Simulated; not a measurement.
Consider the redistribution: `O[SiH2][TeH]` + `N=C([SiH3])S` → `N=C([SiH3])[TeH]` + `O[SiH2]S`.

Program: an electronic-structure code. Geometries: PBE0-D4/def2-TZVP. ΔE: electronic, gas phase. CCSD(T)/CBS adds triple-zeta CCSD(T) − MP2 to the extrapolated MP2 energy (def2 sets, frozen cores). DFT in def2-TZVPP. B3LYP here is the variant with VWN-RPA as its local correlation; programs differ in this. Elements past krypton have def2 core potentials. For Te outer-core shells are correlated without core-valence functions, which leaves a few kJ/mol of doubt a bond. Each species was taken in one conformer, which may not be the lowest.

`O[SiH2][TeH]`:

```xyz
7

O     1.288   -0.258   -1.047
Si   -0.184    0.265   -0.536
Te   -1.189   -1.174    1.242
H     1.915   -0.533   -0.377
H    -0.125    1.639    0.023
H    -1.059    0.205   -1.726
H    -0.647   -0.144    2.421
```

`N=C([SiH3])S`:

Cartesian coordinates in Å:
```
N 1.740 0.097 0.608
C 0.520 0.333 0.364
Si -0.448 -0.903 -0.696
S -0.348 1.741 1.017
H 2.183 0.800 1.203
H -1.401 -1.626 0.185
H 0.495 -1.840 -1.344
H -1.232 -0.146 -1.708
H -1.509 1.544 0.372
```

`N=C([SiH3])[TeH]`:

Z-matrix (Å, degrees):
```
Si
C 1 1.892
H 1 1.484 2 109.6
H 1 1.488 2 107.2 3 -120.0
H 1 1.484 2 109.6 3 120.1
Te 2 2.131 1 117.0 3 -60.0
N 2 1.264 1 126.8 3 120.0
H 6 1.660 2 92.6 1 0.0
H 7 1.022 2 111.8 1 -0.0
```

`O[SiH2]S`:

```xyz
7

O    -1.299   -0.545    0.523
Si    0.021   -0.328   -0.429
S     1.476    0.979    0.423
H    -1.146   -0.797    1.435
H     0.785   -1.582   -0.641
H    -0.519    0.209   -1.696
H     0.682    2.063    0.385
```

Q: Is it downhill or uphill in electronic energy at CCSD(T)/CBS, and by how much? (Best estimate.)

A: the program gave: Downhill: ΔE = -9.5 kJ/mol.

Q: What do these levels give: PBE0-D4, B3LYP-D4, B2PLYP, PBE, B3LYP, HF/def2-TZVPP, MP2/def2-TZVPP, HF/def2-QZVPP, MP2/def2-QZVPP, SCS-MP2/def2-QZVPP, MP2/CBS(def2), CCSD/CBS(def2)? (Best estimate.)

A: the program gave: PBE0-D4 -2.1, B3LYP-D4 -7.3, B2PLYP -7.6, PBE -1.9, B3LYP -5.5, HF/def2-TZVPP -4.0, MP2/def2-TZVPP -10.8, HF/def2-QZVPP -4.9, MP2/def2-QZVPP -10.3, SCS-MP2/def2-QZVPP -11.0, MP2/CBS(def2) -9.5, CCSD/CBS(def2) -9.0 kJ/mol.

Largest T1 diagnostic among the species: 0.014.

In def2-TZVPP, CCSD(T) changes the Hartree–Fock value by −6.8 kJ/mol (the triples alone add −0.5 kJ/mol) and MP2 changes it by −6.8 kJ/mol.

Wall-clock times of runs on species here (7 to 9 atoms): PBE0-D4/def2-TZVPP single point (4 runs), 2.8 to 4.7 s each on 2 to 4 threads; B3LYP-D4/def2-TZVPP single point (4 runs), 4.1 to 6.5 s each on 2 to 4 threads; MP2/def2-QZVPP single point (4 runs), 15 to 23 s each on 2 to 4 threads; PBE0-D4/def2-TZVP relaxation (4 runs), 32 to 76 s each on 2 to 4 threads; CCSD(T)/def2-TZVPP single point (4 runs), 49 s to 2.1 min each on 2 to 4 threads; PBE0-D4/def2-TZVP vibrational analysis (3 runs), 88 s to 2.1 min each on 2 threads. They ran on various AMD EPYC and Arm Neoverse processors. The hosts were shared with other jobs. The program was a development build.
